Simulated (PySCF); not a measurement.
Molecule: SMILES CC(C)(C)[O][GaH2], C4H11GaO.

Molfile (atoms numbered from 1):
```
C4H11GaO
     RDKit          3D

 17 16  0  0  0  0  0  0  0  0999 V2000
   -1.0146    0.3879   -1.1696 C   0  0  0  0  0  0  0  0  0  0  0  0
   -0.3166    0.0659    0.1506 C   0  0  0  0  0  0  0  0  0  0  0  0
   -1.2655    0.3087    1.3232 C   0  0  0  0  0  0  0  0  0  0  0  0
    0.1584   -1.3841    0.1535 C   0  0  0  0  0  0  0  0  0  0  0  0
    0.7534    0.9794    0.2861 O   0  0  0  0  0  0  0  0  0  0  0  0
    2.5153    0.8025    0.4874 Ga  0  0  0  0  0  3  0  0  0  0  0  0
   -1.9014   -0.2462   -1.3224 H   0  0  0  0  0  0  0  0  0  0  0  0
   -0.3244    0.2299   -2.0124 H   0  0  0  0  0  0  0  0  0  0  0  0
   -1.3286    1.4418   -1.1789 H   0  0  0  0  0  0  0  0  0  0  0  0
   -2.1599   -0.3296    1.2569 H   0  0  0  0  0  0  0  0  0  0  0  0
   -0.7556    0.0948    2.2752 H   0  0  0  0  0  0  0  0  0  0  0  0
   -1.5833    1.3614    1.3358 H   0  0  0  0  0  0  0  0  0  0  0  0
   -0.6925   -2.0737    0.0474 H   0  0  0  0  0  0  0  0  0  0  0  0
    0.8535   -1.5753   -0.6795 H   0  0  0  0  0  0  0  0  0  0  0  0
    0.6762   -1.6298    1.0942 H   0  0  0  0  0  0  0  0  0  0  0  0
    3.2093    2.1952    0.5842 H   0  0  0  0  0  0  0  0  0  0  0  0
    3.1677   -0.6178    0.5511 H   0  0  0  0  0  0  0  0  0  0  0  0
  1  2  1  0
  2  3  1  0
  2  4  1  0
  2  5  1  0
  5  6  1  0
  1  7  1  0
  1  8  1  0
  1  9  1  0
  3 10  1  0
  3 11  1  0
  3 12  1  0
  4 13  1  0
  4 14  1  0
  4 15  1  0
  6 16  1  0
  6 17  1  0
M  END
```

Geometry PBE0-D3(BJ)/def2-SVP throughout; GIAO in PySCF, gas phase, one conformer, non-relativistic; equivalent atoms averaged; basis pcSseg-1.

For orientation, WP04 gives these absolute shieldings σ: C2 94.8, C1/C3/C4 138.0, O5 127.1, Ga6 1393.9, H16/H17 26.88, H7/H8/H9/H10/H11/H12/H13/H14/H15 30.33 ppm.

A run gave: C2 110.7, C1/C3/C4 148.7, O5 116.3, Ga6 1367.5, H16/H17 26.02, H7/H8/H9/H10/H11/H12/H13/H14/H15 30.07 ppm (absolute shieldings σ).

**Question.** Which functional was used in that run?
A. B3LYP
B. PBE0
C. OPBE
D. B97-2
E. wB97X-D

**Answer.** D. Ga6 tells them apart best: B97-2 gives 1367.5, B3LYP gives 1331.5, OPBE gives 1345.8, PBE0 gives 1355.6, wB97X-D gives 1342.5 ppm.

Wall times with 17 atoms in the input: B3LYP/pcSseg-1 NMR shielding, 24 s; WP04/pcSseg-1 NMR shielding, 24 s; B97-2/pcSseg-1 NMR shielding, 25 s; PBE0/pcSseg-1 NMR shielding, 26 s; wB97X-D/pcSseg-1 NMR shielding, 32 s; OPBE/pcSseg-1 NMR shielding, 38 s. They ran on one thread (processor not recorded). The times give a sense of scale, and aren't a controlled comparison.
